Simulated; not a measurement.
PBE against PBE0 for SbCl5. Each level is taken at its own relaxed geometries (where no basis is named, def2-TZVP with def2 ECPs; DFT functionals carry a dispersion term only where D3 is named).

The structure compared is the lowest at PBE0 among those that both levels reach and that pass the checks made (modes over 15 cm⁻¹, clear bonding, no singlet with degenerate open orbitals and, where defined, T1 under 0.022 for singlets or 0.03 for open shells and <S²> within 0.1 of the pure value). Its geometry at PBE0:

```xyz
6

Sb     0.0000     0.0001     0.0000
Cl     1.9383    -0.3359    -1.1967
Cl     0.9890    -0.9904     1.8797
Cl    -0.9888     0.9912    -1.8794
Cl    -1.6399    -1.6162     0.0107
Cl    -0.2987     1.9512     1.1857
```
Charge 0, spin multiplicity 1.

```
quantity                                                PBE  r2SCAN  B3LYP (VWN5)   PBE0  PBE − PBE0
----------------------------------------------------  -----  ------  ------------  -----  ----------
mean Cl–Sb bond of the singlet (Å)                    2.352   2.329         2.350  2.319      +0.033
highest mode of the singlet (cm⁻¹)                      367     386           373    397         -31
harmonic zero-point energy of the singlet (kcal/mol)   3.74    3.95          3.82   4.03       -0.29
```

Singlets are unrestricted at PBE, r2SCAN, B3LYP (VWN5), PBE0. Only some starts were tried; other isomers or loose complexes may lie lower. Multiplicity 3 is left out (borderline bonding at PBE0). Multiplicity 5 is left out (borderline bonding at PBE0). Modes are matched by rank, not by symmetry. 

PBE0 is itself an approximate functional, so these are differences between two approximations. Differences are taken before rounding.
Spin–orbit coupling is left out, which matters for heavy atoms.
Bonds are judged by distance (1.2 times the sum of covalent radii, 1.32 for bridging hydrogen, 1.5 where pieces are held stiffly; atoms across a flat four-ring of two O, N, S or halogen bridges, and doubly bridged s-block atoms, are not joined).
